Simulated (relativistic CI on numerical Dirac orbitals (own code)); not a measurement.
# Level scheme of Bh16+

Computed by Dirac-Coulomb-Breit CI, orbitals from a KLI potential per configuration, model QED (radiative potential, 1s self-energy scaled to tabulated hydrogen-like ionisation energies), unscaled Slater integrals (own radial code, finite nucleus).

Configurations in the expansion (outside the closed core [Xe] 4f14 5d10): 5f5.6s2.6p6, 5f7.6s2.6p4, 5f6.6s.6p6, 5f7.6s.6p5, 5f4.6s2.6p6.7s, 5f3.6s2.6p6.7s2, 5f4.6s2.6p6.8s. Levels of other configurations are missing.

```csv
No.,Configuration,Term,J,E (cm⁻¹),%,Landé g,jj configuration (%)
1,5f7(6P°).6p4(3P),8D°,11/2,0.0,36,1.628,5f5/2^5 5f7/2^2 6p3/2^2 (36)
2,5f7(8S°).6p4(3P),8P°,9/2,6649.3,25,1.584,5f7/2 6p3/2^2 (46)
3,5f7(6P°).6p4(3P),6P°,7/2,23844.3,18,1.525,5f7/2 6p3/2^2 (58)
4,5f7(8S°).6p4(3P),6P°,3/2,24788.7,21,1.540,5f7/2 6p3/2^2 (73)
5,5f7(8S°).6p4(3P),6P°,5/2,31070.4,15,1.477,5f7/2 6p3/2^2 (68)
6,5f7(8S°).6p4(3P),10P°,11/2,33512.4,15,1.332,5f7/2 6p3/2^2 (59)
7,5f7(6P°).6p4(1S),6P°,7/2,37184.5,15,1.482,5f7/2 6p3/2^2 (42)
8,5f7(8S°).6p4(3P),8P°,9/2,37977.6,11,1.270,5f7/2 6p3/2^2 (45)
9,5f7(4H°).6p4(3P),6G°,3/2,45494.6,24,0.931,5f5/2^5 5f7/2^2 6p3/2^2 (70)
10,5f7(4H°).6p4(3P),6G°,5/2,46938.5,14,1.245,5f5/2^5 5f7/2^2 6p3/2^2 (63)
11,5f7(6P°).6p4(1S),6P°,7/2,46943.4,15,1.506,5f5/2^5 5f7/2^2 6p3/2^2 (47)
12,5f7(6P°).6p4(3P),8D°,9/2,52116.6,21,1.455,5f5/2^5 5f7/2^2 6p3/2^2 (69)
13,5f7(6D°).6p4(3P),8P°,7/2,53703.2,14,1.449,5f5/2^5 5f7/2^2 6p3/2^2 (76)
14,5f7(4F°).6p4(3P),6G°,13/2,53705.8,18,1.266,5f5/2^5 5f7/2^2 6p3/2^2 (86)
15,5f7(4H°).6p4(3P),6I°,11/2,56599.3,11,1.216,5f5/2^5 5f7/2^2 6p3/2^2 (76)
16,5f7(4H°).6p4(3P),6H°,9/2,57862.4,14,1.216,5f5/2^5 5f7/2^2 6p3/2^2 (76)
17,5f7(4K°).6p4(3P),6L°,21/2,57981.1,36,1.221,5f5/2^5 5f7/2^2 6p3/2^2 (67)
18,5f7.6s2.6p4,6D°,5/2,60906.0,15,1.484,5f5/2^5 5f7/2^2 6p3/2^2 (81)
19,5f7(6I°).6p4(3P),8H°,7/2,62036.1,15,1.222,5f5/2^5 5f7/2^2 6p3/2^2 (62)
20,5f7.6s2.6p4,6F°,11/2,62479.5,12,1.224,5f5/2^5 5f7/2^2 6p3/2^2 (75)
21,5f7(4G°).6p4(3P),6H°,15/2,62694.5,16,1.199,5f5/2^5 5f7/2^2 6p3/2^2 (69)
22,5f7(4F°).6p4(3P),4D°,1/2,63431.4,28,1.075,5f5/2^5 5f7/2^2 6p3/2^2 (93)
23,5f7.6s2.6p4,6F°,7/2,63449.6,11,1.310,5f5/2^5 5f7/2^2 6p3/2^2 (65)
24,5f7(4H°).6p4(3P),6G°,5/2,64372.5,18,1.132,5f5/2^5 5f7/2^2 6p3/2^2 (53)
25,5f7(6D°).6p4(3P),6F°,9/2,65702.7,11,1.194,5f5/2^5 5f7/2^2 6p3/2^2 (62)
26,5f7(4K°).6p4(3P),6K°,19/2,65706.2,23,1.208,5f5/2^5 5f7/2^2 6p3/2^2 (64)
27,5f7(4H°).6p4(3P),6I°,17/2,65952.5,20,1.187,5f5/2^5 5f7/2^2 6p3/2^2 (66)
28,5f7(6I°).6p4(1D),6I°,17/2,66810.9,23,1.204,5f5/2^5 5f7/2^2 6p3/2^2 (70)
29,5f7.6s2.6p4,6H°,13/2,66947.5,13,1.226,5f5/2^5 5f7/2^2 6p3/2^2 (58)
30,5f7(6I°).6p4(3P),8H°,11/2,67058.0,14,1.216,5f5/2^5 5f7/2^2 6p3/2^2 (56)
31,5f7(4F°).6p4(3P),6D°,3/2,67188.9,16,1.396,5f5/2^5 5f7/2^2 6p3/2^2 (85)
32,5f7(8S°).6p4(1S),8S°,7/2,67543.2,14,1.217,5f5/2^5 5f7/2^2 6p3/2^2 (49)
33,5f7(6I°).6p4(1D),6H°,15/2,68404.5,14,1.199,5f5/2^5 5f7/2^2 6p3/2^2 (62)
34,5f7(6I°).6p4(3P),6I°,13/2,69112.0,14,1.182,5f5/2^5 5f7/2^2 6p3/2^2 (62)
35,5f7(4H°).6p4(3P),6G°,9/2,70142.7,15,1.210,5f5/2^5 5f7/2^2 6p3/2^2 (62)
36,5f7(6I°).6p4(3P),8H°,3/2,70925.3,14,1.139,5f5/2^4 5f7/2^3 6p3/2^2 (46)
37,5f7(6I°).6p4(3P),6K°,19/2,71567.5,22,1.181,5f5/2^5 5f7/2^2 6p3/2^2 (63)
38,5f7(6I°).6p4(3P),6H°,5/2,71627.4,19,1.047,5f5/2^5 5f7/2^2 6p3/2^2 (69)
39,5f7(4H°).6p4(3P),4H°,7/2,71629.2,13,1.203,5f5/2^5 5f7/2^2 6p3/2^2 (53)
40,5f7(4D°).6p4(3P),6F°,11/2,72641.6,19,1.316,5f5/2^5 5f7/2^2 6p3/2^2 (61)
41,5f7(6P°).6p4(3P),6D°,5/2,74438.1,16,1.351,5f5/2^5 5f7/2^2 6p3/2^2 (59)
42,5f7(4G°).6p4(3P),6H°,15/2,76120.4,16,1.213,5f5/2^5 5f7/2^2 6p3/2^2 (65)
43,5f7.6s2.6p4,4H°,13/2,76211.1,17,1.184,5f5/2^5 5f7/2^2 6p3/2^2 (79)
44,5f7(6I°).6p4(3P),4I°,9/2,77377.1,11,1.150,5f5/2^5 5f7/2^2 6p3/2^2 (59)
45,5f7(6F°).6p4(3P),6G°,11/2,78020.5,12,1.176,5f5/2^5 5f7/2^2 6p3/2^2 (56)
```

Energies count from the lowest computed level; ° marks odd parity. Percentages are summed over parent terms; the parents shown are those of the largest component, closed shells are left out there. Filled j subshells are mostly left out of the jj labels.

The mean weight of the leading LS term, summed over parents, in these 45 levels is 17 %, and that of the leading jj configuration (from the same eigenvectors) 64 %, so jj coupling describes them better and the LS labels are nominal.

At this charge energies of transitions that change n are usually good to better than 1 %, and those within a shell (Δn = 0) to a few per cent. Terms inside the open d or f shell come out 10 to 20 % too wide with unscaled integrals. The computed lowest level isn't the tabulated ground level, which NIST ASD gives as 5f5 6H°5/2.

LS names give the leading component of a level, which can be under half, so a name can repeat, a term be missing and a line seem to break the LS rules.

Time and hardware: the run behind this took 35 s on one thread (processor not recorded).
